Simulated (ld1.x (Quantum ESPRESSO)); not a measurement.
**Configuration tests for I (ultrasoft)**

iodine (I), ultrasoft, made with ld1.x (Quantum ESPRESSO) 7.5 (PBE, non-relativistic). Core [Kr], reference 4d10 5s2 5p3 (charge +2). Waves: 5s (bound): rcut 1.60, rcutus 1.70 bohr; 5s channel at -2.05 Ry: rcut 1.60, rcutus 1.70 bohr; 5p (bound): rcut 1.50, rcutus 1.75 bohr; 5p channel at 0.95 Ry: rcut 1.50, rcutus 1.75 bohr; 4d (bound): rcut 0.75, rcutus 0.80 bohr; 4d channel at -5 Ry: rcut 0.75, rcutus 0.80 bohr; 4f channel at -0.1 Ry: rcut 1.35, rcutus 1.75 bohr; 4f channel at 1.75 Ry: rcut 1.35, rcutus 1.75 bohr. Local part: all-electron potential smoothed inside 0.70 bohr (lloc = -1). Core correction: none. Augmentation charge: built from norm-conserving waves at rcut, not smoothed further.

Energies are relative to the spin-unpolarised reference configuration 4d10 5s2 5p3; without spin polarisation the order of configurations can differ from experiment.

Its overlap operator is not positive definite in a basis up to 400 Ry (lowest eigenvalue s -0.17), so the file is unfit for use: the generalised eigenproblem breaks down once the basis is large enough, and its test numbers describe a broken file.

```tsv
valence configuration	charge	ΔE all-electron (eV)	error AE − PS (meV)
4d10 5s2 5p5	0	-30.986	+0.8
4d10 5s2 5p4	+1	-19.817	+0.4
4d10 5s2 5p2	+3	29.212	+1.8
4d10 5s2 5p4.5	+0.5	-26.428	+0.7
4d10 5s1 5p5	+1	-10.397	-1.5
4d9 5s2 5p5	+1	29.753	-249
4d9 5s2 5p6	0	17.339	-248
```

Note: ghost state, extra bound levels that the all-electron valence spectrum of the same l lacks: p at -317.3 eV (s not tested). A true bound ghost makes a file unfit for plane-wave use.

Time and hardware: the run behind this needed 2.4 s on one thread (processor not recorded).
